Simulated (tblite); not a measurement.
Compound: C₇H₉F.
Cartesian coordinates in Å at the GFN2-xTB level; atoms count from 1:
```xyz
17
C7H9F angstrom
C     -1.799    2.256   -0.315
C     -1.498    1.096   -0.247
C     -1.081   -0.257   -0.214
C     -1.811   -1.144    0.458
F     -1.474   -2.445    0.522
C      0.180   -0.602   -0.957
C      1.376    0.212   -0.457
C      1.713   -0.103    0.995
H     -2.082    3.265   -0.363
H     -2.721   -0.929    0.999
H      0.381   -1.668   -0.841
H      0.025   -0.392   -2.019
H      2.239   -0.011   -1.088
H      1.151    1.276   -0.558
H      0.878    0.148    1.645
H      2.580    0.470    1.316
H      1.937   -1.161    1.115
```

Calculated harmonic vibrations of the isolated species, GFN2-xTB (tblite), most abundant isotopes, no scaling. Errors from tens to a few hundred cm⁻¹ against measured bands are possible. One conformer, not necessarily the lowest.

Harmonic wavenumbers (cm⁻¹): 30.3, 87.7, 129.7, 159.6, 204.7, 220.4, 289.9, 338.7, 400.5, 459.4, 501.5, 560.9, 660.4, 674.1, 769.3, 777.9, 855.1, 904.0, 947.9, 1060.4, 1084.7, 1104.0, 1125.7, 1196.1, 1226.5, 1253.5, 1284.0, 1331.3, 1346.7, 1417.5, 1463.4, 1488.0, 1503.5, 1506.2, 1685.9, 2256.9, 2958.5, 2973.2, 2986.3, 3000.4, 3030.7, 3033.1, 3040.4, 3085.9, 3397.0.

A = 1991, B = 1840, C = 1130 MHz; mass 112.069 u (most abundant isotopes); point group C1, symmetry number 1.

**Question.** What is the zero-point energy?

**Answer.** ½Σν̃ = 29906 cm⁻¹ = 357.76 kJ/mol.

**Question.** Entropy at 200 K, 1 bar (ideal gas, RRHO, classical rotation)?

**Answer.** Translation 159.41, rotation 115.28, vibration 74.22: S = 348.9 J/(mol K).

**Question.** And Cp and H(200 K) − H(0)?

**Answer.** Cp = 111.27 J/(mol K), of which vibrations give 78.01 (their classical limit is 45 R = 374.2); H(200 K) − H(0) = 14.58 kJ/mol without the zero-point energy, 7.93 from vibrations.

**Question.** What must be added to the electronic energy to get the Gibbs energy at 200 K and 1 bar?

**Answer.** ZPE + [H(200 K) − H(0)] − T·S = 357.76 + 14.58 − 69.78 = 302.56 kJ/mol.

**Question.** How do the functions run with temperature in this model?

**Answer.** 
```json
{"T (K)": "100", "S (J/(mol K))": "285.8", "Cp (J/(mol K))": "74.3", "H − H(0) (kJ/mol)": "5.27", "G − H(0) (kJ/mol)": "-23.31", "ln q(vib)": "1.77"}
{"T (K)": "300", "S (J/(mol K))": "400.8", "Cp (J/(mol K))": "147.4", "H − H(0) (kJ/mol)": "27.51", "G − H(0) (kJ/mol)": "-92.74", "ln q(vib)": "6.52"}
{"T (K)": "500", "S (J/(mol K))": "492.0", "Cp (J/(mol K))": "212.1", "H − H(0) (kJ/mol)": "63.75", "G − H(0) (kJ/mol)": "-182.24", "ln q(vib)": "11.14"}
{"T (K)": "800", "S (J/(mol K))": "606.9", "Cp (J/(mol K))": "276.3", "H − H(0) (kJ/mol)": "137.82", "G − H(0) (kJ/mol)": "-347.66", "ln q(vib)": "17.69"}
{"T (K)": "1000", "S (J/(mol K))": "671.7", "Cp (J/(mol K))": "304.7", "H − H(0) (kJ/mol)": "196.06", "G − H(0) (kJ/mol)": "-475.65", "ln q(vib)": "21.73"}
```

q(vib) and H(0) count from the zero-point level.

**Question.** Blend soft modes into free rotors: weight 1/[1 + (100 cm⁻¹/ν̃)⁴] for the oscillator and the rest for a rotor with moment μB/(μ + B), μ = h/(8π²ν), B = 10⁻⁴⁴ kg m². What vibrational entropy results?

**Answer.** 67.93 J/(mol K) in place of 74.22, which changes −T·S at 200 K by +1.26 kJ/mol.

**Question.** Which modes carry the vibrational entropy at 200 K?

**Answer.** 30.3 cm⁻¹: 21.00; 87.7 cm⁻¹: 12.28; 129.7 cm⁻¹: 9.19; 159.6 cm⁻¹: 7.61; 204.7 cm⁻¹: 5.81; 220.4 cm⁻¹: 5.30 J/(mol K); the other 39 give 13.04 together.

Hindered rotation and anharmonicity are outside this model. Other conformers, if any are populated, would add a mixing term that is left out. The structure is chiral; the term R ln 2 for an equal mix with its mirror image is left out.

The run took 0.52 s wall on one thread of an Arm Neoverse V1, no GPU, shared host. The figure is for the frequency step alone.
